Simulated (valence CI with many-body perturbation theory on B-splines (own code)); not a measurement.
**Rg97+: E2, M1, M2 decay**

Calculated by valence CI with perturbative core correlation (CI+MBPT): four valence electrons over a frozen Dirac-Fock core [Ne], radial functions for each j: 11 s, 11 p, 10 d, 8 f, 5 g, 2 h, with the one-electron correlation potential Σ1, the two-electron term Σ2, the three-electron term Σ3, Breit, model QED; selected CI, second order for the rest, scaled by the run's own slope (own B-spline code, finite nucleus).

The last digits are not significant, and no measured levels were compared; by estimate large intervals hold to a few tenths of a per cent, small ones and those within an open d or f shell to about a per cent. Among the levels kept, up to 900 cm⁻¹ of a level comes from second order outside the variational space, and about a tenth of that is noise between levels of different J, which matters for small intervals. The start configuration was taken from a lighter ion of the sequence.

Lines 1 to 50 of 64 in falling wavelength, among levels below 80816 × 10³ cm⁻¹, chosen from the decays that carry over 1 % of a level's rate. Wavelengths and rates use the calculated energies. Electric multipoles are in the length gauge, E1 and E2 with the static RPA response of the core. S is in atomic units (e²a₀⁴ for E2 and M2, e²a₀⁶ for E3), for M1 in squared Bohr magnetons. Weak lines are less certain than strong ones. Lines between different terms over intervals too small for the method are left out, as are lines whose strength nearly cancels.

Levels are named by their leading jj configuration (3d3/2^4 stands for four electrons in 3d with j = 3/2), which in mixed levels can hold well under half, so a name can repeat and another be missing. Letters in brackets count levels of one name in rising energy.

```csv
λ vac (Å),Upper,Lower,Type,A (s⁻¹),S (a.u.)
23.96,(3s 3p1/2 3p3/2 3d5/2) J=5,(3s 3p1/2 3p3/2 3d3/2) J=4,M1,8.07e+08,4.53e+00
4.484,(3s 3p1/2 3p3/2 3d5/2) J=4 [a],(3s 3p1/2^2 3d5/2) J=3,M1,9.55e+10,2.87e+00
4.442,(3s 3p1/2 3p3/2 3d3/2) J=3 [a],(3s 3p1/2^2 3d3/2) J=2,M1,5.02e+10,1.14e+00
4.440,(3s 3p1/2 3p3/2 3d3/2) J=0,(3s 3p1/2^2 3d3/2) J=1,M1,9.85e+10,3.20e-01
4.435,(3s 3p1/2 3p3/2 3d3/2) J=1 [a],(3s 3p1/2^2 3d3/2) J=1,M1,9.25e+10,8.98e-01
4.425,(3s 3p1/2 3p3/2 3d5/2) J=5,(3s 3p1/2^2 3d5/2) J=3,E2,1.55e+10,2.58e-04
4.408,(3s 3p1/2 3p3/2 3d5/2) J=1 [a],(3s 3p1/2^2 3d5/2) J=2,M1,8.78e+10,8.36e-01
4.404,(3s 3p1/2 3p3/2 3d5/2) J=3 [a],(3s 3p1/2^2 3d5/2) J=3,M1,6.37e+10,1.41e+00
4.397,(3s^2 3p3/2 3d5/2) J=4,(3s^2 3p1/2 3d5/2) J=3,M1,9.04e+10,2.56e+00
4.397,(3s^2 3p3/2 3d5/2) J=4,(3s^2 3p1/2 3d5/2) J=3,E2,6.51e+09,8.60e-05
4.396,(3s 3p1/2 3p3/2 3d3/2) J=4,(3s 3p1/2^2 3d3/2) J=2,E2,1.71e+10,2.26e-04
4.389,(3s^2 3p3/2 3d5/2) J=4,(3s^2 3p1/2 3d5/2) J=2,E2,1.22e+10,1.60e-04
4.378,(3s^2 3p1/2 3p3/2) J=1,(3s^2 3p1/2^2) J=0,M1,1.19e+11,1.11e+00
4.360,(3s^2 3p3/2 3d5/2) J=2,(3s^2 3p1/2 3d5/2) J=2,M1,7.03e+10,1.08e+00
4.358,(3s^2 3p1/2 3p3/2) J=2,(3s^2 3p1/2^2) J=0,E2,1.60e+10,1.12e-04
4.350,(3s^2 3p3/2^2) J=2,(3s^2 3p1/2 3p3/2) J=2,M1,9.04e+10,1.38e+00
4.350,(3s^2 3p3/2^2) J=2,(3s^2 3p1/2 3p3/2) J=2,E2,2.82e+10,1.96e-04
4.331,(3s^2 3p3/2^2) J=2,(3s^2 3p1/2 3p3/2) J=1,M1,9.04e+10,1.36e+00
4.331,(3s^2 3p3/2^2) J=2,(3s^2 3p1/2 3p3/2) J=1,E2,1.22e+10,8.27e-05
4.299,(3s^2 3p3/2^2) J=0,(3s^2 3p1/2 3p3/2) J=2,E2,4.19e+10,5.49e-05
4.285,(3s^2 3p3/2 3d5/2) J=1,(3s^2 3p1/2 3d5/2) J=2,M1,9.17e+10,8.02e-01
4.280,(3s^2 3p3/2^2) J=0,(3s^2 3p1/2 3p3/2) J=1,M1,1.86e+11,5.41e-01
3.965,(3s 3p1/2 3p3/2 3d5/2) J=5,(3s^2 3p1/2 3d5/2) J=3,M2,6.96e+08,6.70e-06
3.514,(3s 3p1/2 3p3/2 3d3/2) J=4,(3s^2 3p1/2 3p3/2) J=2,E2,3.39e+10,1.46e-04
3.503,(3s 3p1/2 3d3/2 3d5/2) J=5,(3s^2 3p1/2 3d5/2) J=3,E2,4.03e+10,2.09e-04
3.500,(3s 3p1/2 3d3/2^2) J=3,(3s^2 3p1/2 3d3/2) J=2,E2,5.38e+10,1.77e-04
3.490,(3s 3p1/2^2 3d3/2) J=2,(3s^2 3p1/2^2) J=0,E2,4.23e+10,9.78e-05
3.481,(3p1/2^2 3d3/2^2) J=2,(3s 3p1/2^2 3d3/2) J=2,E2,8.10e+10,1.85e-04
3.478,(3p1/2^2 3d3/2 3d5/2) J=4,(3s 3p1/2^2 3d5/2) J=2,E2,3.95e+10,1.62e-04
3.474,(3p1/2^2 3d3/2 3d5/2) J=3,(3s 3p1/2^2 3d5/2) J=3,E2,3.53e+10,1.12e-04
3.468,(3p1/2^2 3d3/2^2) J=2,(3s 3p1/2^2 3d3/2) J=1,E2,3.69e+10,8.26e-05
3.456,(3p1/2^2 3d3/2 3d5/2) J=2,(3s 3p1/2^2 3d5/2) J=3,E2,4.77e+10,1.05e-04
3.445,(3p1/2^2 3d3/2 3d5/2) J=1,(3s 3p1/2^2 3d5/2) J=3,E2,5.71e+10,7.42e-05
3.437,(3p1/2^2 3d3/2^2) J=0,(3s 3p1/2^2 3d3/2) J=2,E2,1.24e+11,5.31e-05
3.045,(3s 3p1/2 3p3/2 3d5/2) J=3 [a],(3s^2 3p1/2 3p3/2) J=1,E2,5.33e+10,8.72e-05
3.041,(3s 3p1/2 3d5/2^2) J=2 [a],(3s^2 3p1/2 3d5/2) J=2,E2,8.73e+10,1.01e-04
3.027,(3s 3p1/2 3p3/2 3d5/2) J=1 [a],(3s^2 3p1/2 3p3/2) J=1,E2,1.13e+11,7.69e-05
3.025,(3p1/2^2 3d5/2^2) J=4,(3s 3p1/2^2 3d5/2) J=2,E2,7.99e+10,1.63e-04
3.021,(3s 3p1/2 3d3/2 3d5/2) J=3 [b],(3s^2 3p1/2 3d3/2) J=2,E2,1.21e+11,1.90e-04
3.021,(3s 3p1/2 3d5/2^2) J=4 [b],(3s^2 3p1/2 3d5/2) J=3,E2,2.25e+11,4.54e-04
3.021,(3p1/2^2 3d3/2 3d5/2) J=3,(3s 3p1/2^2 3d3/2) J=2,E2,7.35e+10,1.16e-04
3.017,(3s 3p1/2 3d3/2 3d5/2) J=4 [c],(3s^2 3p1/2 3d3/2) J=2,E2,1.35e+11,2.71e-04
3.015,(3s 3p1/2 3d5/2^2) J=3 [b],(3s^2 3p1/2 3d5/2) J=2,E2,1.95e+11,3.04e-04
3.013,(3s 3p1/2^2 3d5/2) J=2,(3s^2 3p1/2^2) J=0,E2,1.49e+11,1.66e-04
3.012,(3s 3p1/2 3d5/2^2) J=2 [b],(3s^2 3p1/2 3d5/2) J=3,E2,1.77e+11,1.97e-04
3.012,(3s 3p1/2 3d3/2 3d5/2) J=2 [b],(3s^2 3p1/2 3d3/2) J=2,E2,1.25e+11,1.38e-04
3.011,(3p1/2^2 3d5/2^2) J=2,(3s 3p1/2^2 3d5/2) J=2,E2,1.90e+11,2.10e-04
3.010,(3p1/2^2 3d3/2 3d5/2) J=3,(3s 3p1/2^2 3d3/2) J=1,E2,4.71e+10,7.28e-05
3.008,(3s 3p1/2 3d5/2^2) J=1 [a],(3s^2 3p1/2 3d5/2) J=2,E2,1.65e+11,1.09e-04
3.007,(3p1/2^2 3d3/2 3d5/2) J=2,(3s 3p1/2^2 3d3/2) J=2,E2,3.66e+10,4.02e-05
```

The calculation behind this took 2.9 min of wall time on one thread of Intel Xeon Platinum 8259CL (Skylake/Cascade Lake). The host was shared with other jobs.
